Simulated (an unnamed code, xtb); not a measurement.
**Relative energy of two structures of C3H8AlClO**

Structure a is a singlet given by its coordinates and structure b is `CO[CH2][Al]([CH3])[Cl]`, a singlet. Both are isolated molecules in the gas phase, relaxed with r2SCAN-D4/def2-SVP; the shapes shown needn't be the lowest conformers.

a (Å):

```xyz
14

C    -1.4827   -2.7282    2.7975
C    -0.7254    0.1183   -0.6443
C    -0.3427   -3.2793   -0.7609
Al   -0.7846   -1.6237    0.2052
Cl    1.4147   -2.9000   -0.1976
O    -1.3001   -1.7496    1.8233
H    -1.4301   -3.7596    2.3931
H    -2.4698   -2.6131    3.2821
H    -0.7157   -2.6461    3.5904
H    -0.4289    0.9038    0.0699
H    -1.7145    0.4054   -1.0416
H    -0.0168    0.1442   -1.4884
H    -0.2917   -3.3223   -1.8575
H    -0.5672   -4.2759   -0.3562
```

Close contacts (Å): C1–O6 1.39, C2–Al4 1.94, C3–Al4 1.97, C3–Cl5 1.88, Al4–Cl5 2.57, Al4–O6 1.70, C1–H7 1.11, C1–H8 1.11, C1–H9 1.11, C2–H10 1.10, C2–H11 1.10, C2–H12 1.10, C3–H13 1.10, C3–H14 1.10.

b (Å):

```xyz
14

C    -1.8316   -1.4537    2.1057
C    -1.8818   -1.2384   -0.2148
C     1.2752   -2.5631    0.2518
Al   -0.4657   -2.5704   -0.6090
Cl   -0.8637   -4.0151   -2.1157
O    -1.6075   -0.5958    1.0295
H    -1.2316   -2.3937    2.0192
H    -2.8969   -1.7554    2.1882
H    -1.5324   -0.9397    3.0308
H    -2.9183   -1.6410   -0.2367
H    -1.8615   -0.4473   -0.9880
H     1.3764   -1.7224    0.9576
H     2.0955   -2.4939   -0.4833
H     1.4423   -3.4983    0.8146
```

Problem. Estimate E(b) − E(a) at the level CCSD(T)/def2-SVP + ΔMP2/def2-TZVPP.

Solution. Too close to call at this level: CCSD(T)/def2-SVP + ΔMP2/def2-TZVPP gives E(b) − E(a) = +0.018 eV.

The same difference at several levels:

| level | geometry | E(b) − E(a) (eV) | departure from the last row (eV) | job, with rough time for the two |
| --- | --- | --- | --- | --- |
| r2SCAN-D4/def2-SVP | r2SCAN-D4/def2-SVP | −0.133 | −0.152 | optimisation, 3.6 min |
| HF/def2-SVP | r2SCAN-D4/def2-SVP | −0.142 | −0.160 | part of the CCSD(T) run |
| MP2/def2-SVP | r2SCAN-D4/def2-SVP | −0.109 | −0.127 | part of the CCSD(T) run |
| CCSD(T)/def2-SVP | r2SCAN-D4/def2-SVP | −0.115 | −0.133 | single point |
| CCSD(T)/def2-SVP + ΔMP2/def2-TZVPP | r2SCAN-D4/def2-SVP | +0.018 |  | single point, 78 s |

The largest departure from CCSD(T)/def2-SVP + ΔMP2/def2-TZVPP is that of HF/def2-SVP, 0.160 eV. Levels run at GFN2-xTB geometries aren't shown. The last row adds to CCSD(T) the change of the MP2 difference between the two basis sets, here +0.133 eV, a large step that makes the value less sure.

With thermal terms from frequencies at re-optimised GFN2-xTB minima (ideal gas, soft modes damped towards free rotors, one conformer each, 298.15 K, 1 atm): the zero-point term adds −0.002 eV; ΔH is +0.001 and ΔG +0.036 eV.

The correlated steps freeze 14 core orbitals. Programs: unnamed code, xtb 6.7.1; the last row on 2 threads of Arm Neoverse V1 on a shared host.

Wall time of the runs with 14 atoms in the input: unnamed code (9 runs), 0.26 s to 2.5 min each. They ran on 2 threads of Arm Neoverse V1. The machines were shared with other jobs. The unnamed code was a development build.
